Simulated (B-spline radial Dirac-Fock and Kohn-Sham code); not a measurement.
# X-ray lines that fill the 1s vacancy in At³⁺

System: At³⁺, configuration 1s2 2s2 2p6 3s2 3p6 3d10 4s2 4p6 4d10 4f14 5s2 5p6 5d10 6s2 6p2.

Level of theory: independent-particle radiative and Coulomb Auger rates from relativistic LDA hole-state orbitals, with Dirac-Fock energies; a radial atomic solver.

| line | multipole | energy (eV) | width (meV) | share (%) |
| --- | --- | --- | --- | --- |
| K-L1 | M1 | 78231.7 | 42.2 | 0.0641 |
| Kα2 | E1 | 78942.5 | 19400 | 29.5 |
| Kα1 | E1 | 81512.4 | 32300 | 49.0 |
| K-M1 | M1 | 91399.8 | 13.4 | 0.0203 |
| Kβ3 | E1 | 91718.5 | 3590 | 5.44 |
| Kβ1 | E1 | 92303.6 | 7020 | 10.7 |
| Kβ5'' | E2 | 92816.2 | 107 | 0.163 |
| Kβ5' | E2 | 92937.3 | 128 | 0.194 |
| Kβ2'' | E1 | 94814.2 | 869 | 1.32 |
| Kβ2' | E1 | 94961.4 | 1730 | 2.63 |
| K-N4 | E2 | 95188.4 | 29.5 | 0.0448 |
| K-N5 | E2 | 95215.8 | 35.1 | 0.0533 |
| K-O2 | E1 | 95573.2 | 184 | 0.279 |
| K-O3 | E1 | 95602.9 | 361 | 0.548 |
| K-P2 | E1 | 95720.0 | 9.92 | 0.0151 |
| K-P3 | E1 | 95724.3 | 19.7 | 0.0299 |

The listed lines hold 100.0 % of the radiative rate. The radiative width is 65.9 eV in the length form and 67.4 eV in the velocity form; the two differ because the transition energies are not eigenvalue differences of the potential that gave the orbitals. Kα2/Kα1 is 0.603 and Kβ/Kα is 0.273.

Values without a named source are computed, but for edge energies of neutral atoms, which are taken from tables.
